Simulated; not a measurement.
`NC#CC[SiH3]` + H₂O → `OC#CC[SiH3]` + NH₃ at 298.15 K and 1 bar (formal hydrolysis of a C–N bond).

Calculated with an electronic-structure code (gas phase, PBE0-D4/def2-TZVP geometries, no zero-point term in ΔE). CBS: MP2 limit from def2 TZ/QZ plus the TZ coupled-cluster correction, frozen cores. This one scheme is used for every species. Each species was taken in one conformer, which may not be the lowest.

| species | CCSD(T)/CBS energy (Eh) | H − E (kJ/mol) | S (J/(mol·K)) |
| --- | --- | --- | --- |
| `NC#CC[SiH3]` | -462.07392 | 255.0 | 351.1 |
| H₂O | -76.37941 | 66.4 | 188.7 |
| `OC#CC[SiH3]` | -481.92830 | 221.5 | 347.5 |
| NH₃ | -56.50880 | 100.5 | 192.4 |

H − E and S are ideal-gas, rigid-rotor, harmonic terms from PBE0-D4/def2-TZVP, for one conformer and one mirror image of each species. 1 Eh = 2625.50 kJ/mol, R = 8.31446 J/(mol·K).

By hand: ΔE, ΔH, ΔS and ΔG.

ΔE = (-481.92830) + (-56.50880) − (-462.07392) − (-76.37941) = 0.01623 Eh = 42.6 kJ/mol. Δ(H − E) = 221.5 + 100.5 − 255.0 − 66.4 = 0.6, so ΔH = 43.2 kJ/mol. ΔS = 347.5 + 192.4 − 351.1 − 188.7 = 0.1 J/(mol·K). ΔG = 43.2 − 298.15 × (0.1)/1000 = 43.2 kJ/mol.

By hand: the equilibrium constant, and the temperature at which ΔG would vanish if ΔH and ΔS stayed fixed.

log₁₀ K = −ΔG/(RT ln 10) = -7.6. ΔG = 0 at ΔH/ΔS = 432000 K, far beyond where these terms or the molecules hold.

The number of gas molecules stays the same, so ΔS is small and ΔH decides. A doubt of 5 kJ/mol in ΔE shifts log₁₀ K by 0.9 here. Other conformers and mirror images would add mixing entropy, several J/(mol·K) or more a flexible species. These are equilibria of isolated gas molecules and say nothing of rates. Largest T1 diagnostic: 0.012 (customary marks: 0.02 for closed shells, 0.045 for open ones).

Wall times of runs on species here (3 to 12 atoms): PBE0-D4/def2-TZVP relaxation (4 runs), 0.8 to 25 s each; PBE0-D4/def2-TZVP vibrational analysis (4 runs), 0.8 s to 2.2 min each. They ran on 2 to 4 threads of AMD EPYC 7B13 or AMD EPYC 7R13 (where recorded). Some hosts were shared, and the program was a development build.
